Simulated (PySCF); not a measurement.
C4H5I.
Structure used (PBE0-D3(BJ)/def2-SVP), in Å, numbered top down from 1:
```
atom  x, y, z in Å
C1     1.7389   -1.0004    0.7973
C2     0.6085   -0.3678    0.6320
C3    -0.5274    0.2670    0.4528
C4    -1.1792    0.4166   -0.8703
I5    -1.0637    2.4709   -1.6135
H6     1.7656   -2.0768    1.0001
H7     2.6961   -0.4705    0.7383
H8    -1.0257    0.7189    1.3197
H9    -0.7064   -0.1948   -1.6471
H10   -2.2574    0.2187   -0.8338
```

Computed, not measured: PBE0-D3(BJ)/def2-SVP geometry optimisation, gas phase, def2 core potentials past Kr in PySCF.

Take the most abundant isotopes and a rigid rotor. The values belong to one conformer with, in the numbering `[CH2:1]=[C:2]=[CH:3][CH2:4][I:5]`, C2–C3–C4–I5 -109°.

**Question.** Give the principal moments of inertia and the rotational constants in cm⁻¹.

**Answer.** Ia = 45.82, Ib = 538.13, Ic = 561.66 u·Å²; 505379 MHz·u·Å²/I gives 11030, 939.1 and 899.8 MHz, that is A = 0.36792, B = 0.03133, C = 0.03001 cm⁻¹.

**Question.** Classify the top.

**Answer.** A near-prolate asymmetric top. Ray's parameter κ = (2B − A − C)/(A − C) = -0.992; −1 is the prolate and +1 the oblate limit.

**Question.** What does the inertial defect say?

**Answer.** Not planar: Δ = Ic − Ia − Ib = -22.29 u·Å². For a rigid frame Δ = −2 Σ m c², so Σ m c² = 11.15 u·Å² lies off the ab plane: 5.08 from hydrogen and 6.07 from heavier atoms. The atom farthest from that plane is 1.52 Å away.

**Question.** List the rotational levels J(Ka,Kc) to J = 5 (K).

**Answer.** Above 0(0,0), as E/k:
J = 1: 1(0,1) 0.088, 1(1,1) 0.573, 1(1,0) 0.574
J = 2: 2(0,2) 0.265, 2(1,2) 0.747, 2(1,1) 0.753, 2(2,1) 2.206, 2(2,0) 2.206
J = 3: 3(0,3) 0.529, 3(1,3) 1.009, 3(1,2) 1.020, 3(2,2) 2.470, 3(2,1) 2.470, 3(3,1) 4.897, 3(3,0) 4.897
J = 4: 4(0,4) 0.882, 4(1,4) 1.358, 4(1,3) 1.377, 4(2,3) 2.823, 4(2,2) 2.824, 4(3,2) 5.250, 4(3,1) 5.250, 4(4,1) 8.646, 4(4,0) 8.646
J = 5: 5(0,5) 1.324, 5(1,5) 1.795, 5(1,4) 1.823, 5(2,4) 3.265, 5(2,3) 3.265, 5(3,3) 5.691, 5(3,2) 5.691, 5(4,2) 9.088, 5(4,1) 9.088, 5(5,1) 13.455, 5(5,0) 13.455

**Question.** Which lines would a microwave search look for?

**Answer.** The dipole components are |μa| = 1.81 D, |μb| = 0.67 D, |μc| = 0.36 D. Intensities carry the squares of the components, which stand as 1.00 : 0.14 : 0.04 (a : b : c). Some lines, for components of 0.1 D or more:

```json
{"type": "a", "branch": "R", "J(Ka,Kc)": "1(0,1) ← 0(0,0)", "MHz": "1839", "lower level (cm⁻¹)": "0.000"}
{"type": "a", "branch": "R", "J(Ka,Kc)": "2(1,2) ← 1(1,1)", "MHz": "3639", "lower level (cm⁻¹)": "0.398"}
{"type": "a", "branch": "R", "J(Ka,Kc)": "2(0,2) ← 1(0,1)", "MHz": "3678", "lower level (cm⁻¹)": "0.061"}
{"type": "a", "branch": "R", "J(Ka,Kc)": "2(1,1) ← 1(1,0)", "MHz": "3717", "lower level (cm⁻¹)": "0.399"}
{"type": "c", "branch": "Q", "J(Ka,Kc)": "2(1,2) ← 2(0,2)", "MHz": "10052", "lower level (cm⁻¹)": "0.184"}
{"type": "c", "branch": "Q", "J(Ka,Kc)": "1(1,1) ← 1(0,1)", "MHz": "10091", "lower level (cm⁻¹)": "0.061"}
{"type": "b", "branch": "Q", "J(Ka,Kc)": "1(1,0) ← 1(0,1)", "MHz": "10130", "lower level (cm⁻¹)": "0.061"}
{"type": "b", "branch": "Q", "J(Ka,Kc)": "2(1,1) ← 2(0,2)", "MHz": "10170", "lower level (cm⁻¹)": "0.184"}
{"type": "b", "branch": "R", "J(Ka,Kc)": "1(1,1) ← 0(0,0)", "MHz": "11930", "lower level (cm⁻¹)": "0.000"}
{"type": "c", "branch": "R", "J(Ka,Kc)": "1(1,0) ← 0(0,0)", "MHz": "11969", "lower level (cm⁻¹)": "0.000"}
{"type": "b", "branch": "R", "J(Ka,Kc)": "2(1,2) ← 1(0,1)", "MHz": "13729", "lower level (cm⁻¹)": "0.061"}
{"type": "c", "branch": "R", "J(Ka,Kc)": "2(1,1) ← 1(0,1)", "MHz": "13847", "lower level (cm⁻¹)": "0.061"}
{"type": "c", "branch": "Q", "J(Ka,Kc)": "2(2,1) ← 2(1,1)", "MHz": "30273", "lower level (cm⁻¹)": "0.523"}
{"type": "b", "branch": "Q", "J(Ka,Kc)": "2(2,0) ← 2(1,1)", "MHz": "30273", "lower level (cm⁻¹)": "0.523"}
{"type": "b", "branch": "Q", "J(Ka,Kc)": "2(2,1) ← 2(1,2)", "MHz": "30391", "lower level (cm⁻¹)": "0.519"}
{"type": "b", "branch": "R", "J(Ka,Kc)": "2(2,1) ← 1(1,0)", "MHz": "33990", "lower level (cm⁻¹)": "0.399"}
{"type": "c", "branch": "R", "J(Ka,Kc)": "2(2,0) ← 1(1,0)", "MHz": "33990", "lower level (cm⁻¹)": "0.399"}
{"type": "c", "branch": "R", "J(Ka,Kc)": "2(2,1) ← 1(1,1)", "MHz": "34029", "lower level (cm⁻¹)": "0.398"}
{"type": "b", "branch": "R", "J(Ka,Kc)": "2(2,0) ← 1(1,1)", "MHz": "34029", "lower level (cm⁻¹)": "0.398"}
```

**Question.** Estimate the classical rotational partition function at 50 K, 298.15 K and 500 K.

**Answer.** Point group C1, symmetry number σ = 1; q = (√π/σ)·√((kT/h)³/(ABC)), k/h = 20836.6 MHz/K: 19500 at 50 K, 284000 at 298.15 K, 617000 at 500 K.

No frequency check. Zero-point vibration and centrifugal distortion are left out. Quadrupole hyperfine structure (127I) is left out.

The PBE0-D3(BJ)/def2-SVP geometry optimisation behind this (10 atoms in its input) took 34 s (wall time) on one thread of Arm Neoverse V2, with a peak memory of 0.45 GiB. The host was shared with other jobs, which can slow a run.
